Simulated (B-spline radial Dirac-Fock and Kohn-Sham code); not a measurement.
Electron momentum distribution of Fr¹⁴⁺: Compton profiles

System: Fr¹⁴⁺, [Xe] 4f14 5d5.

Model: the impulse approximation on Dirac-Fock orbitals of the configuration average with a finite nucleus. Program: a radial finite-basis atomic code. pz is in atomic units of momentum; subshell profiles are per electron, for a selection of subshells; open shells are spread over both j values by their weights.

```
 pz   J total   J 2s1/2   J 3d5/2   J 5p3/2   J 5d5/2
  0     5.297    0.0289    0.0270     0.183     0.152
0.3     5.278    0.0289    0.0270     0.183     0.152
0.4     5.262    0.0289    0.0270     0.183     0.152
0.5     5.242    0.0289    0.0270     0.182     0.152
0.6     5.218    0.0289    0.0270     0.182     0.152
0.8     5.153    0.0289    0.0270     0.179     0.152
  1     5.067    0.0288    0.0270     0.175     0.151
1.2     4.959    0.0288    0.0270     0.168     0.150
1.4     4.828    0.0287    0.0270     0.158     0.148
1.6     4.677    0.0287    0.0270     0.146     0.143
1.8     4.507    0.0286    0.0270     0.131     0.137
  2     4.324    0.0285    0.0270     0.115     0.130
2.5     3.846    0.0283    0.0270    0.0756     0.103
  3     3.404    0.0280    0.0270    0.0440    0.0715
  4     2.774    0.0274    0.0269    0.0165    0.0253
  5     2.378    0.0265    0.0269    0.0139   0.00916
  7     1.710    0.0244    0.0264   0.00884   0.00674
 10    0.9949    0.0205    0.0242   0.00170   0.00281
 15    0.4923    0.0136    0.0169   0.00113  0.000473
 20    0.2790   0.00788   0.00951  0.000359  0.000425
 30    0.1106   0.00209   0.00223  8.92e-05  0.000146
 40   0.05261  0.000803  0.000496  7.06e-05  3.43e-05
 60   0.01712  0.000677  3.39e-05  1.78e-05  2.31e-06
100  0.003884  0.000291    < 1e-6  1.14e-06    < 1e-6
```

J(0) = 5.297. The 5p3/2 subshell gives the largest part, 14 %.

Mean momentum ⟨p⟩ by subshell (a.u.): 1s1/2 100, 2s1/2 35.7, 2p1/2 46.6, 2p3/2 38.7, 3s1/2 17.9, 3p1/2 21.3, 3p3/2 18.9, 3d3/2 22.7, 3d5/2 22.0, 4s1/2 9.46, 4p1/2 10.6, 4p3/2 9.67, 4d3/2 10.8, 4d5/2 10.5, 4f5/2 11.3, 4f7/2 11.2, 5s1/2 4.68, 5p1/2 5.06, 5p3/2 4.66, 5d3/2 4.85, 5d5/2 4.74.

Values without a named source are computed, but for edge energies of neutral atoms, which are taken from tables.
